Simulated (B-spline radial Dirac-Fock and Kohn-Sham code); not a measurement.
These are calculated numbers from a B-spline atomic structure program; the model is Dirac-Fock ΔSCF + Breit + QED. Free neutral atoms.

Question: Order these X-ray lines by photon energy, lowest first.
A. Sb Lγ5
B. Th Mβ
C. Cf Mζ2
D. Te Lβ3
E. Ce Lα1
F. Te Lβ1

Answer: C (2856.1 eV), B (3148.2 eV), F (4030.6 eV), D (4124.3 eV), A (4219.9 eV), E (4839.5 eV).
